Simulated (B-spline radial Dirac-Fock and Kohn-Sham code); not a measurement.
# Scattering functions of Sg⁶¹⁺

System: the Sg⁶¹⁺ ion, [Kr] 4d9 (predicted ground configuration).

Model: relativistic Hartree-Fock (Dirac-Fock) wave functions, averaged over the configuration. Program: an atomic code on a B-spline grid. f₀ is the Fourier transform of the spherical electron density, S the Waller-Hartree incoherent function, and s = sin θ/λ.

```
s (Å⁻¹)      f₀       S
      0  45.000   0.000
   0.05  44.971   0.024
    0.1  44.884   0.097
   0.15  44.741   0.217
    0.2  44.541   0.383
   0.25  44.285   0.594
    0.3  43.977   0.848
   0.35  43.616   1.142
    0.4  43.206   1.473
   0.45  42.748   1.839
    0.5  42.246   2.236
    0.6  41.120   3.111
    0.7  39.851   4.071
    0.8  38.467   5.091
    0.9  36.995   6.145
      1  35.464   7.214
    1.1  33.899   8.282
    1.2  32.328   9.335
    1.4  29.252  11.371
    1.6  26.386  13.295
    1.8  23.827  15.109
      2  21.619  16.827
    2.5  17.568  20.724
      3  15.018  23.988
    3.5  13.159  26.588
      4  11.526  28.654
      5   8.637  31.831
      6   6.609  34.274
```

f₀ starts at the number of electrons, 45, and has fallen to half at s ≈ 1.92 Å⁻¹. The sum of ⟨r²⟩ over the electrons is 1.571 bohr².

Values without a named source are computed, but for edge energies of neutral atoms, which are taken from tables.
